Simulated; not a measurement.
All-electron atom: Cd4+ in [Kr] 4d6 5s2 (not the ground configuration).

All-electron calculation, Dirac Kohn-Sham, HCTH/407, spin-unpolarised, spherical densities, point nucleus; open shells are shared between the two j in proportion to 2j + 1. Program: a radial shooting solver on a logarithmic mesh with Libxc functionals.

Energy parts (hartree):
| part | energy |
|---|---|
| total | -5593.61536 |
| kinetic | 5865.72882 |
| electron-nucleus | -13462.70199 |
| Hartree | 2159.15768 |
| exchange-correlation | -155.79987 |

Orbitals (lengths in bohr, moments of r in powers of bohr; r(max) is where P^2 peaks; r(90%) holds 90 % of the orbital's charge):
| orbital | occ. | eigenvalue (hartree) | <r^4> | r(max) | <1/r> | r(90%) | small-component weight |
|---|---|---|---|---|---|---|---|
| 1s1/2 | 2 | -976.4911 | 4.071e-06 | 0.01969 | 50.62 | 0.0546 | 3.09e-02 |
| 2s1/2 | 2 | -147.3891 | 0.0007159 | 0.1114 | 11.69 | 0.203 | 6.51e-03 |
| 2p1/2 | 2 | -137.4702 | 0.0004642 | 0.08596 | 11.67 | 0.182 | 6.53e-03 |
| 2p3/2 | 4 | -130.3978 | 0.0005384 | 0.09030 | 10.94 | 0.189 | 6.25e-03 |
| 3s1/2 | 2 | -29.61091 | 0.03282 | 0.3239 | 4.111 | 0.527 | 1.85e-03 |
| 3p1/2 | 2 | -25.62770 | 0.03219 | 0.3101 | 4.019 | 0.525 | 1.80e-03 |
| 3p3/2 | 4 | -24.35916 | 0.03620 | 0.3201 | 3.840 | 0.541 | 1.73e-03 |
| 3d3/2 | 4 | -17.30624 | 0.03186 | 0.2634 | 3.682 | 0.524 | 1.61e-03 |
| 3d5/2 | 6 | -17.04726 | 0.03307 | 0.2662 | 3.636 | 0.529 | 1.59e-03 |
| 4s1/2 | 2 | -6.34932 | 1.030 | 0.7894 | 1.616 | 1.24 | 5.00e-04 |
| 4p1/2 | 2 | -5.03756 | 1.335 | 0.8183 | 1.509 | 1.33 | 4.48e-04 |
| 4p3/2 | 4 | -4.80687 | 1.494 | 0.8412 | 1.454 | 1.37 | 4.28e-04 |
| 4d3/2 | 2.4 | -2.72434 | 3.181 | 0.9260 | 1.213 | 1.65 | 3.13e-04 |
| 4d5/2 | 3.6 | -2.69019 | 3.297 | 0.9342 | 1.200 | 1.67 | 3.08e-04 |
| 4f5/2 | 0 | -0.81316 | 69.77 | 1.746 | 0.5764 | 3.65 | 7.86e-05 |
| 4f7/2 | 0 | -0.81225 | 70.24 | 1.752 | 0.5747 | 3.65 | 7.82e-05 |
| 5s1/2 | 2 | -1.78754 | 30.73 | 1.870 | 0.6468 | 2.91 | 1.15e-04 |
| 5p1/2 | 0 | -1.44367 | 48.62 | 2.070 | 0.5737 | 3.27 | 9.35e-05 |
| 5p3/2 | 0 | -1.40601 | 53.26 | 2.123 | 0.5578 | 3.34 | 8.98e-05 |
| 5d3/2 | 0 | -0.92453 | 143.4 | 2.786 | 0.4321 | 4.27 | 5.94e-05 |
| 5d5/2 | 0 | -0.91959 | 146.3 | 2.806 | 0.4297 | 4.29 | 5.90e-05 |
| 6s1/2 | 0 | -0.81346 | 386.2 | 3.822 | 0.3431 | 5.43 | 4.64e-05 |

The highest occupied level is 5s1/2 at -48.641 eV. The density falls to 0.001 e/bohr^3 at r = 3.44 bohr.

Timing: the run behind this took 0.16 s (wall time) on one thread (processor not recorded).
